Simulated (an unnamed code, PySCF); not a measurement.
Species: vinylidene fluoride, C2H2F2, net charge 0, singlet state. SMILES: C=C(F)F
Structure (B3LYP-D3(BJ)/def2-TZVP (unnamed code) minimum search):
```xyz
6

C      1.3666    -0.1842    -0.0960
C      0.0659    -0.0089    -0.0046
F     -0.8303    -0.9779     0.0790
F     -0.5461     1.1633     0.0177
H      2.0191     0.6710    -0.1597
H      1.7731    -1.1820    -0.1067
```
Charge 0, spin multiplicity 1.

Harmonic wavenumbers (cm⁻¹) at HF/3-21G (unnamed code, at its own minimum) and at B3LYP-D3(BJ)/def2-TZVP (PySCF, at the structure above). Modes are numbered in rising order, 12 in all, and paired by that order; shown are modes over 250 cm⁻¹ that lie over 6 % from every other mode at both levels, one of each degenerate set, at most eight drawn at random. The second level is harmonic too, so this factor is not the one that brings values to measured fundamentals.

```
mode  HF/3-21G (x)  B3LYP-D3(BJ)/def2-TZVP (y)
----  ------------  --------------------------
1              466                         443
3              698                         633
4              813                         721
5             1004                         831
8             1491                        1302
9             1593                        1415
10            1964                        1772
```

Problem. Fit one scale factor, y = λ·x, by least squares, and use it for mode 2, which lies at 559 cm⁻¹ at HF/3-21G.

Solution. λ = Σxy/Σx² = 9744354/10991371 = 0.8865; the rows scatter about it by 29 cm⁻¹ (root mean square). Prediction for mode 2: 496 cm⁻¹. The wavenumber at B3LYP-D3(BJ)/def2-TZVP is 550 cm⁻¹, so the fit misses by -54 cm⁻¹, against +9 cm⁻¹ without it. The fit is meant for this molecule alone.
